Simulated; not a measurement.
The bohrium ion Bh4+, 103 electrons, occupied as [Rn] 5f14 6d3.

Method: scalar-relativistic Kohn-Sham, exchange-only LDA, spin-unpolarised, spherical densities, point nucleus; computed with a radial shooting solver on a logarithmic mesh with Libxc functionals.

Energy parts (hartree):
part                    energy
total              -41534.2476
kinetic             53596.7344
electron-nucleus  -109377.7666
Hartree             14840.6075
exchange             -593.8230

Orbitals (lengths in bohr, moments of r in powers of bohr):
| orbital | occ. | eigenvalue (hartree) | <r^4> |
|---|---|---|---|
| 1s | 2 | -6273.414 | 8.180e-08 |
| 2s | 2 | -1250.233 | 0.00001029 |
| 2p | 6 | -964.3128 | 0.00001162 |
| 3s | 2 | -331.4443 | 0.0003650 |
| 3p | 6 | -254.7512 | 0.0005126 |
| 3d | 10 | -204.5872 | 0.0004078 |
| 4s | 2 | -93.00996 | 0.006912 |
| 4p | 6 | -68.19786 | 0.01080 |
| 4d | 10 | -49.09903 | 0.01315 |
| 4f | 14 | -30.67168 | 0.01242 |
| 5s | 2 | -23.96172 | 0.1042 |
| 5p | 6 | -15.81551 | 0.1873 |
| 5d | 10 | -9.02572 | 0.3381 |
| 6s | 2 | -5.10050 | 2.097 |
| 6p | 6 | -3.06975 | 5.358 |
| 5f | 14 | -2.80833 | 1.159 |
| 6d | 3 | -1.51083 | 21.98 |
| 7s | 0 | -1.48183 | 53.37 |
| 7p | 0 | -1.03834 | 138.3 |
| 7d | 0 | -0.64940 | 520.6 |
| 6f | 0 | -0.61678 | 288.2 |

The highest occupied level is 6d at -41.112 eV. Summed over all electrons, <r^2> = 47.22 bohr^2, which gives a Langevin (diamagnetic) susceptibility term of -37.4 x 10^-6 cm^3/mol. The density falls to 0.001 e/bohr^3 at r = 3.42 bohr.

The run behind this took 0.21 s of wall time on one thread (processor not recorded).
